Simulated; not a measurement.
An input meant for [AuF4]- (AuF4⁻) (charge -1, singlet).

```yaml
crystal:
  periodic: [false, false, false]
  atoms:
    - {symbol: Au, position_ang: [-0.000002, -0.000003, -0.000030]}
    - {symbol: F, position_ang: [1.933276, -0.027055, 0.004808]}
    - {symbol: F, position_ang: [0.027037, 1.933264, 0.008255]}
    - {symbol: F, position_ang: [-1.933280, 0.027054, -0.004792]}
    - {symbol: F, position_ang: [-0.027031, -1.933269, -0.008242]}
basis:
  gaussian: {orbitals: def2-mTZVPP}
total_charge: -1
magnetization: {spin_polarized: true, initial_magnetization: 1}
hamiltonian: {xc: {name: PBE}, dispersion: d3bjatm}
scf: {omitted_lower_state_checks: [starts]}
```

```sh
$ dft run in.yaml --threads 2 --pin off --events-out ev --progress --plain --max-ram 4352MiB
```

It prints (some lines left out):

```
Error: a molecule whose nuclei and cores have a total charge of 55 cannot have a net charge of -1 together with 1 unpaired electrons
```

In this input the number of unpaired electrons doesn't fit the electron count. The input was rejected before any iteration.

Timing: the calculation behind this (5 atoms in its input) lasted 0.05 s of wall time on 2 threads of Arm Neoverse V1. The host was shared, so the time is rough. The program was a development build.
